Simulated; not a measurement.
Reaction (substitution at a C–C bond): `C=CCB(Cl)Cl` + `[SiH3]S` → `C=CS[SiH3]` + `CB(Cl)Cl`

Calculated with an electronic-structure code (gas phase, PBE0-D4/def2-TZVP geometries, no zero-point term in ΔE). CBS: MP2 limit from def2 TZ/QZ plus the TZ coupled-cluster correction, frozen cores. Functionals use def2-TZVPP. One conformer a species, not always the lowest.

(1) Is it downhill or uphill in electronic energy at CCSD(T)/CBS, and by how much? (Best estimate.)

(2) What do these levels give: ωB97X-V, r2SCANh, CCSD(T)/def2-SVP, CCSD/def2-TZVPP, HF/def2-QZVPP, SCS-MP2/def2-QZVPP? (Estimate.)

Largest T1 diagnostic among the species: 0.012.

Results:

(1) Computed: Uphill: ΔE = +0.04 eV.

(2) The calculation gave: ωB97X-V 0.03, r2SCANh -0.02, CCSD(T)/def2-SVP 0.15, CCSD/def2-TZVPP 0.08, HF/def2-QZVPP 0.08, SCS-MP2/def2-QZVPP 0.04 eV.

Leaving LDA and LC-ωPBE aside and taking each functional with its dispersion term where it has one, the values, not all of them listed here, spread over 0.08 eV, from revPBE-D4 to ωB97X-V. LDA lies +0.04 eV from PBE without D4. At CCSD(T), def2-SVP lies +0.11 eV from the extrapolated value and def2-TZVPP +0.03 eV.

Wall times of runs on species here (6 to 11 atoms): LC-wPBE/def2-TZVPP single point, 1.5 s on 4 threads; PBE0-D4/def2-TZVP vibrational analysis (4 runs), 28 s to 3.6 min each on 2 to 4 threads. They ran on Arm Neoverse V1 or Arm Neoverse V2 (where recorded). Some hosts were shared with other jobs. The program was a development build.
